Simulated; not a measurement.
Reaction (redistribution): `NB(F)[O][GeH3]` + `ClBCCl` → `NB(F)Cl` + `ClBC[O][GeH3]`

Program: an electronic-structure code. Geometries: PBE0-D4/def2-TZVP. ΔE: electronic, gas phase. CBS: MP2 limit from def2 TZ/QZ plus the TZ coupled-cluster correction, frozen cores. DFT in def2-TZVPP. B3LYP here is the variant with VWN-RPA as its local correlation; programs differ in this. For Ge outer-core shells are correlated without core-valence functions, which leaves a few kJ/mol of doubt a bond. Scalar relativity is left out up to krypton. One conformer a species, not always the lowest.

Task: Is it downhill or uphill in electronic energy at CCSD(T)/CBS, and by how much? (Estimate.)

Result: The calculation gave: Uphill: ΔE = +78.0 kJ/mol.

Task: What do these levels give: PBE-D4, r2SCAN-D4, PBE0-D4, B3LYP-D4, ωB97X-V, ωB97M-V, PBE0, HF/def2-TZVPP, MP2/def2-TZVPP, CCSD(T)/def2-TZVPP, SCS-MP2/def2-QZVPP, MP2/CBS(def2)? (An estimate is asked.)

Result: the program gave: PBE-D4 67.8, r2SCAN-D4 73.1, PBE0-D4 71.4, B3LYP-D4 74.8, ωB97X-V 71.1, ωB97M-V 74.3, PBE0 71.9, HF/def2-TZVPP 82.9, MP2/def2-TZVPP 78.4, CCSD(T)/def2-TZVPP 77.4, SCS-MP2/def2-QZVPP 79.7, MP2/CBS(def2) 79.1 kJ/mol.

Largest T1 diagnostic among the species: 0.012.

In def2-TZVPP, CCSD(T) changes the Hartree–Fock value by −5.5 kJ/mol (the triples alone add −0.7 kJ/mol) and MP2 changes it by −4.5 kJ/mol. From PBE to PBE0 (25 % exact exchange), in def2-TZVPP and without D4, ΔE moves by +3.6 kJ/mol.

Wall-clock times of runs on species here (6 to 11 atoms): PBE-D4/def2-TZVPP single point (4 runs), 2.1 to 2.6 s each on 2 to 4 threads; PBE0-D4/def2-TZVP vibrational analysis (2 runs), 89 to 95 s each on 2 threads. They ran on various Arm Neoverse and Intel Xeon processors (where recorded). Some hosts were shared with other jobs. The program was a development build.
